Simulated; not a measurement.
C₆H₁₇NSi⁺, that is Si(NMeEt)Me3 with one electron fewer, relaxed as a doublet with UKS PBE-D4/def2-SVP, starting from the PBE-D4/def2-SVP geometry of the neutral singlet. Force threshold 0.02 eV/Å.

Start:

```csv
atom,x (Å),y (Å),z (Å)
Si1,-0.466,0.874,-0.041
N2,-0.199,-0.838,-0.392
C3,-1.067,-1.833,0.211
C4,1.084,-1.352,-0.850
C5,2.112,-1.643,0.253
H6,-1.244,-2.684,-0.489
H7,-0.675,-2.273,1.162
H8,-2.059,-1.397,0.445
H9,0.901,-2.286,-1.433
H10,1.523,-0.632,-1.573
H11,3.041,-2.081,-0.170
H12,2.390,-0.715,0.795
H13,1.717,-2.361,1.001
C14,0.723,1.889,-1.103
H15,0.516,2.969,-0.960
H16,0.602,1.661,-2.182
H17,1.784,1.716,-0.829
C18,-0.179,1.288,1.790
H19,-0.409,2.352,2.010
H20,0.874,1.100,2.083
H21,-0.824,0.665,2.444
C22,-2.254,1.318,-0.475
H23,-2.988,0.785,0.163
H24,-2.479,1.072,-1.532
H25,-2.424,2.405,-0.328
```

(1) Estimate the energy that the relaxation releases and the steps that it takes.

(2) Does the start keep its bonding?

(3) Predict the relaxed structure.

Answers

(1) 7.4 kcal/mol, in 11 steps; 77 s on 4 threads of Intel Xeon on a shared host. No frequencies were taken in this run, so the end may be a saddle point.

(2) By distances, no bond broke or formed. The bond that changes most is Si1–N2, from 1.77 to 1.87 Å (atoms count from 1).

(3) 
```csv
atom,x (Å),y (Å),z (Å)
Si1,-0.462,0.982,0.003
N2,-0.179,-0.859,-0.213
C3,-1.114,-1.804,0.340
C4,0.999,-1.406,-0.857
C5,2.186,-1.504,0.130
H6,-1.622,-2.355,-0.487
H7,-0.581,-2.575,0.941
H8,-1.882,-1.309,0.962
H9,0.761,-2.413,-1.259
H10,1.280,-0.743,-1.700
H11,3.049,-1.937,-0.412
H12,2.480,-0.510,0.517
H13,1.942,-2.165,0.984
C14,0.835,1.858,-1.014
H15,0.687,2.951,-0.887
H16,0.739,1.644,-2.098
H17,1.870,1.633,-0.691
C18,-0.286,1.242,1.858
H19,-0.475,2.318,2.059
H20,0.736,1.002,2.212
H21,-1.021,0.655,2.443
C22,-2.215,1.256,-0.613
H23,-2.975,0.711,-0.021
H24,-2.322,0.985,-1.682
H25,-2.431,2.342,-0.516
```
Bond lengths: 3 × C–Si 1.87 to 1.88 Å; 2 × C–N 1.44 to 1.45 Å; 1 × C–C 1.55 Å; 1 × N–Si 1.87 Å; 17 × C–H 1.10 to 1.12 Å.
